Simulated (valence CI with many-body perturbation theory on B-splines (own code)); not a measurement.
**No⁷⁰⁺: calculated level list**

Level of theory: configuration interaction combined with many-body perturbation theory (CI+MBPT): four valence electrons over a frozen Dirac-Fock core [Ar] 3d10, a basis of 11 s, 11 p, 10 d, 8 f, 5 g, 2 h functions for each j, with the one-electron correlation potential Σ1 (screened to all orders), the two-electron term Σ2, the three-electron term Σ3, Breit, model QED; selected single and double excitations, second order for the rest, scaled by the run's own slope (own B-spline code, finite nucleus).

No measured spectrum was set against this ion. As an estimate, large intervals hold to a few tenths of a per cent, small ones and those within an open d or f shell to about a per cent. Among the levels kept, up to 610 cm⁻¹ of a level comes from second order outside the variational space, and about a tenth of that is noise between levels of different J, which matters for small intervals.

Levels 1 to 45 of 171, with energies above the lowest level, (4s^2 4p1/2^2) J=0. "Leading %" is the weight of the configuration and term that name the level; weights of strongly mixed levels are sums over their largest components and can fall short. In the jj column 3d3/2^4 stands for four electrons in 3d with j = 3/2. Lifetimes count E1, E2, E3, M1 and M2 decay at the calculated energies, and are blank where another channel may lead or the interval is too uncertain; long ones can be off by a factor of two.

```tsv
No.	Configuration	Term	J	E (eV)	Leading %	g	Lifetime	Leading jj
1	4s²4p²	³P	0	0.0	68			4s^2 4p1/2^2 (100 %)
2	4s²4p²	³P	1	546.4	100	1.491	1.07 ns	4s^2 4p1/2 4p3/2 (100 %)
3	4s²4p²	¹D	2	552.8	66	1.158	6.68 ns	4s^2 4p1/2 4p3/2 (100 %)
4	4s4p³	³P°	2	725.5	49	1.506	13.5 ps	4s 4p1/2^2 4p3/2 (99 %)
5	4s4p³	³D°	1	747.7	30	1.114	155 fs	4s 4p1/2^2 4p3/2 (94 %)
6	4s²4p4d	³F°	2	802.1	75	0.752	18.0 ps	4s^2 4p1/2 4d3/2 (100 %)
7	4s²4p4d	³D°	1	833.0	48	0.842	45.6 fs	4s^2 4p1/2 4d3/2 (94 %)
8	4s²4p4d	³P°	2	925.1	47	1.282	660 fs	4s^2 4p1/2 4d5/2 (99 %)
9	4s²4p4d	³F°	3	927.1	48	1.102	829 fs	4s^2 4p1/2 4d5/2 (99 %)
10	4s4p²4d	³D	1	983.2	47	0.467	6.23 ps	4s 4p1/2^2 4d3/2 (100 %)
11	4s4p²4d	³D	2	989.7	30	1.110	6.16 ps	4s 4p1/2^2 4d3/2 (99 %)
12	4s4p²4d	³D	3	1102.0	38	1.331	810 fs	4s 4p1/2^2 4d5/2 (98 %)
13	4s²4p²	³P	2	1104.4	65	1.316	141 ps	4s^2 4p3/2^2 (98 %)
14	4s4p²4d	³D	2	1114.9	25	1.039	750 fs	4s 4p1/2^2 4d5/2 (98 %)
15	4s²4p²	¹S	0	1119.0	67		238 ps	4s^2 4p3/2^2 (99 %)
16	4s²4p4f	³G	3	1196.8	73	0.814	1.03 ps	4s^2 4p1/2 4f5/2 (100 %)
17	4s²4p4f	³F	2	1207.4	45	0.877	1.06 ps	4s^2 4p1/2 4f5/2 (99 %)
18	4s²4p4f	³D	3	1237.0	53	1.194	1.56 ps	4s^2 4p1/2 4f7/2 (98 %)
19	4s²4p4f	³G	4	1237.5	42	1.075	2.01 ps	4s^2 4p1/2 4f7/2 (100 %)
20	4s4p³	³D°	2	1263.7	49	1.551	379 fs	4s 4p1/2 4p3/2^2 (98 %)
21	4s4p³	³D°	3	1278.4	98	1.318	457 fs	4s 4p1/2 4p3/2^2 (98 %)
22	4s4p³	³P°	0	1286.9	95		207 fs	4s 4p1/2 4p3/2^2 (95 %)
23	4s4p³	³P°	1	1300.1	39	1.302	118 fs	4s 4p1/2 4p3/2^2 (95 %)
24	4s4p³	¹D°	2	1301.2	70	1.083	88.1 fs	4s 4p1/2 4p3/2^2 (92 %)
25	4s4p³	³S°	1	1304.0	33	1.332	69.3 fs	4s 4p1/2 4p3/2^2 (99 %)
26	4s²4p4d	³D°	2	1374.5	46	1.031	54.5 fs	4s^2 4p3/2 4d3/2 (87 %)
27	4s²4p4d	³F°	3	1376.6	50	1.071	78.4 fs	4s^2 4p3/2 4d3/2 (98 %)
28	4s²4p4d	³P°	0	1377.7	95		64.1 fs	4s^2 4p3/2 4d3/2 (95 %)
29	4s²4p4d	³P°	1	1377.8	53	1.088	60.7 fs	4s^2 4p3/2 4d3/2 (95 %)
30	4s4p²4f	³F°	2	1379.3	42	0.665	403 fs	4s 4p1/2^2 4f5/2 (94 %)
31	4s4p²4f	³F°	3	1381.6	30	1.054	951 fs	4s 4p1/2^2 4f5/2 (98 %)
32	4s4p²4f	³F°	4	1415.7	39	1.248	1.77 ps	4s 4p1/2^2 4f7/2 (100 %)
33	4s4p²4f	³F°	3	1421.7	25	1.012	1.56 ps	4s 4p1/2^2 4f7/2 (98 %)
34	4s²4p4d	³F°	4	1465.2	99	1.239	411 ps	4s^2 4p3/2 4d5/2 (99 %)
35	4s²4p4d	³P°	2	1474.4	43	1.218	1.06 ps	4s^2 4p3/2 4d5/2 (98 %)
36	4p⁴	³P	2	1478.8	58	1.304	109 fs	4p1/2^2 4p3/2^2 (87 %)
37	4s²4p4d	³D°	3	1491.8	65	1.212	377 fs	4s^2 4p3/2 4d5/2 (98 %)
38	4p⁴	¹S	0	1492.1	55		111 fs	4p1/2^2 4p3/2^2 (84 %)
39	4s²4p4d	¹P°	1	1497.5	62	1.071	570 fs	4s^2 4p3/2 4d5/2 (98 %)
40	4s4p²4d	⁵D	1	1514.8	49	1.108	3.00 ps	4s 4p1/2 4p3/2 4d3/2 (100 %)
41	4s4p²4d	⁵D	0	1515.1	78		834 fs	4s 4p1/2 4p3/2 4d3/2 (92 %)
42	4s4p²4d	⁵F	2	1515.8	43	1.068	476 fs	4s 4p1/2 4p3/2 4d3/2 (94 %)
43	4s4p²4d	⁵F	3	1520.3	41	1.117	2.05 ps	4s 4p1/2 4p3/2 4d3/2 (99 %)
44	4s4p²4d	³G	4	1533.9	33	1.143	8.51 ps	4s 4p1/2 4p3/2 4d3/2 (98 %)
45	4s4p²4d	³F	2	1545.1	62	0.925	115 fs	4s 4p1/2 4p3/2 4d3/2 (95 %)
```

The ionisation energy to 4s²4p ²P°1/2 of the next ion comes out as 5753.8 eV (NIST: 5750 ± 60 eV (theoretical)). All 171 levels together are meant to be complete up to 2067.7 eV.

Cost: the run behind this took 2.7 min (wall time) on one thread of Arm Neoverse V1. The host was shared with other jobs.
